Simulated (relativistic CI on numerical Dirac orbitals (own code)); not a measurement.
# Cf XIX: computed level list

These numbers are calculated, not measured: Dirac-Coulomb-Breit CI, KLI orbitals optimised for each configuration, a model potential for QED, unscaled Slater integrals (own radial code, finite nucleus).

Configurations in the expansion (outside the closed core [Xe] 4f14): 5d¹⁰6s², 5d¹⁰6s5f, 5d¹⁰6s6p, 5d¹⁰6s6d, 5d⁹6s²5f, 5d¹⁰6s6f, 5d¹⁰5f6d, 5d¹⁰6p6d, 5d¹⁰6s6g, 5d¹⁰5f5g, 5d¹⁰5f², 5d⁹5f³, 5d¹⁰6p², 5d⁹5f6p², 5d¹⁰5f6p, 5d⁹5f²6p. Double excitations out of closed p, d and f shells are left out; levels of such configurations are missing from the list, as are those of other unlisted configurations, and high levels can miss mixing partners.

| No. | Configuration | Term | J | E (cm⁻¹) | % | Next component (%) | Landé g | jj configuration (%) |
| --- | --- | --- | --- | --- | --- | --- | --- | --- |
| 1 | 5d¹⁰6s² | ¹S | 0 | 0 | 99 | 1 5d¹⁰6p² ¹S |  | closed (99) |
| 2 | 5d¹⁰6s5f | ³F° | 2 | 166854 | 99 | 1 5d⁹5f²6p ³F° | 0.664 | 6s 5f5/2 (99) |
| 3 | 5d¹⁰6s5f | ³F° | 3 | 170972 | 81 | 18 ¹F° | 1.067 | 6s 5f5/2 (92) |
| 4 | 5d¹⁰6s5f | ³F° | 4 | 187624 | 99 | 1 5d⁹5f²6p ³F° | 1.249 | 6s 5f7/2 (99) |
| 5 | 5d¹⁰6s5f | ¹F° | 3 | 197540 | 81 | 18 ³F° | 1.013 | 6s 5f7/2 (92) |
| 6 | 5d¹⁰6s6p | ³P° | 0 | 208048 | 100 |  |  | 6s 6p1/2 (100) |
| 7 | 5d¹⁰6s6p | ³P° | 1 | 224026 | 75 | 24 ¹P° | 1.373 | 6s 6p1/2 (98) |
| 8 | 5d¹⁰5f² | ³H | 4 | 364546 | 85 | 14 ¹G | 0.832 | 5f5/2^2 (98) |
| 9 | 5d¹⁰5f² | ³F | 2 | 374642 | 81 | 16 ¹D | 0.731 | 5f5/2^2 (88) |
| 10 | 5d¹⁰5f² | ³H | 5 | 383352 | 100 |  | 1.032 | 5f5/2 5f7/2 (100) |
| 11 | 5d¹⁰5f² | ¹G | 4 | 388883 | 47 | 38 ³F | 1.070 | 5f5/2 5f7/2 (97) |
| 12 | 5d¹⁰5f² | ³F | 3 | 390045 | 99 | 1 5d¹⁰5f6p ³F | 1.081 | 5f5/2 5f7/2 (99) |
| 13 | 5d¹⁰5f² | ³H | 6 | 398193 | 88 | 12 ¹I | 1.146 | 5f7/2^2 (55) |
| 14 | 5d¹⁰5f² | ³P | 0 | 405852 | 86 | 12 ¹S |  | 5f5/2^2 (86) |
| 15 | 5d¹⁰5f² | ¹D | 2 | 408294 | 48 | 35 ³P | 1.120 | 5f5/2 5f7/2 (82) |
| 16 | 5d¹⁰5f² | ³F | 4 | 411154 | 60 | 37 ¹G | 1.144 | 5f7/2^2 (100) |
| 17 | 5d¹⁰5f² | ³P | 1 | 416920 | 100 |  | 1.500 | 5f5/2 5f7/2 (100) |
| 18 | 5d¹⁰5f² | ¹I | 6 | 420439 | 88 | 12 ³H | 1.018 | 5f5/2 5f7/2 (55) |
| 19 | 5d¹⁰5f6p | ³G | 3 | 425684 | 71 | 21 ¹F | 0.830 | 5f5/2 6p1/2 (100) |
| 20 | 5d¹⁰5f² | ³P | 2 | 430000 | 55 | 20 ¹D | 1.237 | 5f7/2^2 (70) |
| 21 | 5d¹⁰6s6p | ³P° | 2 | 438211 | 99 |  | 1.500 | 6s 6p3/2 (99) |
| 22 | 5d¹⁰5f6p | ³F | 2 | 439636 | 39 | 21 ¹D | 0.940 | 5f5/2 6p1/2 (75) |
| 23 | 5d¹⁰5f6p | ³D | 3 | 451763 | 49 | 33 ³F | 1.187 | 5f7/2 6p1/2 (99) |
| 24 | 5d¹⁰5f6p | ³G | 4 | 456749 | 43 | 27 ³F | 1.089 | 5f7/2 6p1/2 (97) |
| 25 | 5d¹⁰5f² | ¹S | 0 | 467283 | 76 | 14 ³P |  | 5f7/2^2 (81) |
| 26 | 5d¹⁰6s6p | ¹P° | 1 | 469729 | 73 | 25 ³P° | 1.125 | 6s 6p3/2 (97) |
| 27 | 5d¹⁰6p² | ³P | 0 | 516901 | 65 | 23 ¹S |  | 6p1/2^2 (87) |
| 28 | 5d¹⁰5f6p | ³F | 3 | 645853 | 42 | 30 ¹F | 0.974 | 5f5/2 6p3/2 (99) |
| 29 | 5d¹⁰5f6p | ³F | 2 | 654666 | 47 | 40 ³D | 0.909 | 5f5/2 6p3/2 (99) |
| 30 | 5d¹⁰5f6p | ³G | 4 | 657476 | 55 | 32 ³F | 1.106 | 5f5/2 6p3/2 (78) |

Energies count from the lowest computed level; ° marks odd parity. Filled j subshells are mostly left out of the jj labels.

The mean weight of the leading LS term, summed over parents, in these 30 levels is 74 %, and that of the leading jj configuration (from the same eigenvectors) 91 %, so jj coupling describes them better and the LS labels are nominal.

At this charge transitions that keep the count of f electrons are usually good to a few per cent. Terms inside the open d or f shell come out 10 to 20 % too wide with unscaled integrals. Levels that differ in their count of f electrons can be misplaced by several ten thousand cm⁻¹, since the correlation energy of f electrons is missing or only estimated; rates across such gaps can be off by orders of magnitude.

LS names give the leading component of a level, which can be under half, so a name can repeat, a term be missing and a line seem to break the LS rules.

Run time: the calculation behind this took 3.6 s of wall time on one thread of Intel Xeon Platinum 8259CL (Skylake/Cascade Lake). The host was shared with other jobs.
